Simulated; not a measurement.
Task: Charge is removed step by step from the 5f7/2 level of neutral roentgenium, starting from [Rn] 5f(5/2: 6, 7/2: 8) 6d10 7s1. All-electron calculation, Dirac Kohn-Sham, BLYP, spin-unpolarised, spherical densities, finite nucleus; Fermi nuclear charge, rms radius 6.05 fm (estimated from 0.836 A^(1/3) + 0.57 fm). Program: a radial shooting solver on a logarithmic mesh with Libxc functionals. At the starting occupation the eigenvalue is -59.494 eV. Estimate the energy to remove one whole electron from this level, the eigenvalue at the end, and how far E(n) bends from a straight line.

Result: Delta-SCF 67.721 eV; final eigenvalue -76.342 eV; the deviation from the straight line is -2.108 eV at 0.5 electron removed, the largest on the grid computed. Slater's transition state (half an electron removed) gives 67.622 eV. Integrating minus the eigenvalue over the occupation (Janak's theorem) gives 67.721 eV. The mean slope of the eigenvalue, de/dn, is 16.8 eV per electron.

Time and hardware: 9 timed runs behind this took 0.18 to 0.21 s of wall time each (median 0.19 s), on one thread (processor not recorded).
